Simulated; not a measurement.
Values are calculated unless marked as measured or tabulated.
All-electron atom: At X in [Xe] 4f14 5d8 (the NIST ground configuration).

Level of theory: Dirac Kohn-Sham, PBE, spin-unpolarised, spherical densities, finite nucleus; open shells are shared between the two j in proportion to 2j + 1; Fermi nuclear charge, rms radius 5.5391 fm (a radial shooting solver on a logarithmic mesh with Libxc functionals).

Energy parts (eV):
total: -623081.25
kinetic: 734642.68
electron-nucleus: -1574370.96
Hartree: 227830.82
exchange-correlation: -11183.79

Orbitals (lengths in bohr, moments of r in powers of bohr; <r^-3> diverges for s and p1/2; r(90%) holds 90 % of the orbital's charge):
orbital  occ.  eigenvalue (eV)      <r>       <r^4>  <r^-3>  r(90%)
1s1/2       2        -95807.00  0.01529   2.957e-07       -  0.0281
2s1/2       2        -17464.08  0.06359  0.00004169       -   0.100
2p1/2       2        -16808.93  0.05196  0.00002434       -  0.0872
2p3/2       4        -14209.09  0.06126  0.00004101   26570  0.0995
3s1/2       2        -4361.355   0.1653    0.001496       -   0.244
3p1/2       2        -4062.524   0.1559    0.001286       -   0.235
3p3/2       4        -3476.369   0.1728    0.001885    6371   0.259
3d3/2       4        -2986.639   0.1497    0.001221    1123   0.233
3d5/2       6        -2863.347   0.1548    0.001367   901.8   0.239
4s1/2       2        -1128.357   0.3630     0.03190       -   0.520
4p1/2       2        -996.8016   0.3631     0.03323       -   0.527
4p3/2       4        -850.2779   0.3980     0.04756    1603   0.576
4d3/2       4        -636.2208   0.3996     0.05303   259.5   0.594
4d5/2       6        -608.8636   0.4105     0.05884   203.3   0.610
4f5/2       6        -329.8721   0.4135     0.07686   46.76   0.650
4f7/2       8        -323.3413   0.4193     0.08107   44.16   0.659
5s1/2       2        -314.8485   0.7815      0.6558       -    1.11
5p1/2       2        -267.1449   0.8218      0.8224       -    1.17
5p3/2       4        -236.0272   0.8987       1.169   340.1    1.28
5d3/2     3.2        -165.8681    1.028       2.117   44.00    1.49
5d5/2     4.8        -161.2884    1.053       2.330   34.33    1.53
6s1/2       0        -125.6323    1.599       10.89       -    2.23
6p1/2       0        -109.8285    1.722       14.77       -    2.41
6p3/2       0        -102.0447    1.846       19.32   87.57    2.57

The highest occupied level is 5d5/2 at -161.29 eV. For comparison, the ionisation energy in NIST's Atomic Spectra Database is 169 eV (theoretical). In exact Kohn-Sham theory the highest level is minus the ionisation energy, but local and semilocal functionals leave it too shallow, through self-interaction and a potential that decays too fast; potentials with the right tail come closer. Summed over all electrons, <r^2> = 23.01 bohr^2, which gives a Langevin (diamagnetic) susceptibility term of -18.2 x 10^-6 cm^3/mol. The density falls to 0.001 e/bohr^3 at r = 2.42 bohr. The electron density at the nucleus is 3.503e+06 e/bohr^3.

Beside tabulated values, note that spin-unpolarised runs miss the spin-polarisation part of the exchange energy of open shells.

Cost: the calculation behind this took 0.24 s of wall time on one thread (processor not recorded).
